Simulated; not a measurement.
Consider the formal exchange of groups at the Si–C bond: `C=C(F)[SiH2]Cl` + `CO[SiH](F)OC` → `CO[SiH](F)O[SiH2]Cl` + `C=C(C)F`.

Gas-phase electronic energies from the program, PBE0-D4/def2-TZVP geometries. CCSD(T)/CBS is the MP2 limit (def2-TZVPP, def2-QZVPP) plus CCSD(T) − MP2 in def2-TZVPP, frozen cores. DFT in def2-TZVPP. B3LYP here is the variant with VWN-RPA as its local correlation; programs differ in this. Each species was taken in one conformer, which may not be the lowest.

**Question.** Is it downhill or uphill in electronic energy at CCSD(T)/CBS, and by how much? (An estimate is asked.)

**Answer.** The calculation gave: Downhill: ΔE = -204.9 kJ/mol.

**Question.** What do these levels give: r2SCAN-D4, B3LYP-D4, HF/def2-TZVPP, CCSD/def2-TZVPP, HF/def2-QZVPP, MP2/CBS(def2)? (Estimate.)

**Answer.** The calculation gave: r2SCAN-D4 -203.5, B3LYP-D4 -199.6, HF/def2-TZVPP -211.6, CCSD/def2-TZVPP -205.1, HF/def2-QZVPP -213.2, MP2/CBS(def2) -212.6 kJ/mol.

Largest T1 diagnostic among the species: 0.012.

From PBE to PBE0 (25 % exact exchange), in def2-TZVPP and without D4, ΔE moves by −9.5 kJ/mol. The D4 term adds −3.4 kJ/mol with B3LYP and −2.2 kJ/mol with PBE0; it sums over pairs of atoms, weighted by their polarisabilities, and B3LYP, whose exchange is more repulsive, gets the larger term.

Wall-clock times of runs on species here (9 to 13 atoms): PBE0-D4/def2-TZVPP single point (4 runs), 1.4 to 4.2 s each on 2 to 4 threads, plus one NVIDIA H100 GPU for 2 of the runs; PBE0-D4/def2-TZVP vibrational analysis, 53 s on 4 threads. They ran on AMD EPYC 7R13 or Arm Neoverse V1 (where recorded). Some hosts and some GPUs were shared, and the program was a development build.
